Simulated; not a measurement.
Question: Name a neutral molecule of C, N, O, Si and H with size of the dipole moment (B3LYP/def2-TZVPP) between 1.35 and 1.65 D and HOMO–LUMO gap (ωB97M-V/def2-TZVPP) between 10.80 and 11.10 eV (PBE0-D4/def2-TZVP geometry).

Answer: `C=N[SiH](N)O` (1.54 D, 10.80 eV); `N/C([SiH3])=C\O` (1.55 D, 10.81 eV); `C[Si@H]1O[C@@H]1N` (1.44 D, 10.99 eV); `C=N[SiH2]O[SiH3]` (1.39 D, 10.87 eV). Other molecules can fit too; these were computed, each in one conformer that needn't be the lowest.

B3LYP here is the variant with VWN-RPA as its local correlation; programs differ in this.

Wall-clock times of runs on species here: PBE0-D4/def2-TZVP vibrational analysis (2 runs), 96 s to 1.8 min each. They ran on 4 threads (processor not recorded). Development build of the program.
